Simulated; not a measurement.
Species: Bi. Configuration: [Xe] 4f14 5d10 6p5 (not the ground configuration).

All-electron calculation, Dirac Kohn-Sham, LDA (Slater exchange, Perdew-Wang correlation), spin-unpolarised, spherical densities, point nucleus; open shells are shared between the two j in proportion to 2j + 1. Program: a radial shooting solver on a logarithmic mesh with Libxc functionals.

Energy parts (eV):
total: -586927.41
kinetic: 686415.93
electron-nucleus: -1488341.04
Hartree: 225523.86
exchange-correlation: -10526.16

Orbitals (lengths in bohr, moments of r in powers of bohr; <r^-3> diverges for s and p1/2; r(90%) holds 90 % of the orbital's charge):
| orbital | occ. | eigenvalue (eV) | <1/r> | r(90%) | <r^-3> |
|---|---|---|---|---|---|
| 1s1/2 | 2 | -90455.38 | 103.3 | 0.0290 | - |
| 2s1/2 | 2 | -16241.65 | 25.59 | 0.103 | - |
| 2p1/2 | 2 | -15607.47 | 25.53 | 0.0903 | - |
| 2p3/2 | 4 | -13289.71 | 20.24 | 0.102 | 24400 |
| 3s1/2 | 2 | -3922.068 | 9.376 | 0.252 | - |
| 3p1/2 | 2 | -3635.266 | 9.286 | 0.244 | - |
| 3p3/2 | 4 | -3116.410 | 7.898 | 0.267 | 5787 |
| 3d3/2 | 4 | -2645.570 | 7.802 | 0.240 | 1018 |
| 3d5/2 | 6 | -2535.512 | 7.496 | 0.247 | 826.5 |
| 4s1/2 | 2 | -901.8664 | 3.989 | 0.541 | - |
| 4p1/2 | 2 | -777.2548 | 3.880 | 0.549 | - |
| 4p3/2 | 4 | -649.1264 | 3.397 | 0.598 | 1435 |
| 4d3/2 | 4 | -446.2498 | 3.204 | 0.620 | 230.0 |
| 4d5/2 | 6 | -422.3385 | 3.096 | 0.636 | 182.2 |
| 4f5/2 | 6 | -158.7437 | 2.766 | 0.694 | 40.67 |
| 4f7/2 | 8 | -153.2487 | 2.725 | 0.703 | 38.49 |
| 5s1/2 | 2 | -160.7571 | 1.674 | 1.18 | - |
| 5p1/2 | 2 | -117.3902 | 1.553 | 1.27 | - |
| 5p3/2 | 4 | -92.4579 | 1.375 | 1.40 | 275.3 |
| 5d3/2 | 4 | -31.9454 | 1.096 | 1.80 | 30.20 |
| 5d5/2 | 6 | -28.8874 | 1.055 | 1.87 | 23.28 |
| 6s1/2 | 0 | -16.6352 | 0.6109 | 3.08 | - |
| 6p1/2 | 1.66667 | -7.6936 | 0.4928 | 3.90 | - |
| 6p3/2 | 3.33333 | -5.4166 | 0.4245 | 4.50 | 23.64 |

The highest occupied level is 6p3/2 at -5.417 eV. The configuration is held as typed, so some empty levels lie below it. The density falls to 0.001 e/bohr^3 at r = 4.90 bohr. Summed over all electrons, <r^2> = 79.72 bohr^2, which gives a Langevin (diamagnetic) susceptibility term of -63.1 x 10^-6 cm^3/mol.

Cost: the calculation behind this took 0.18 s of wall time on one thread (processor not recorded).
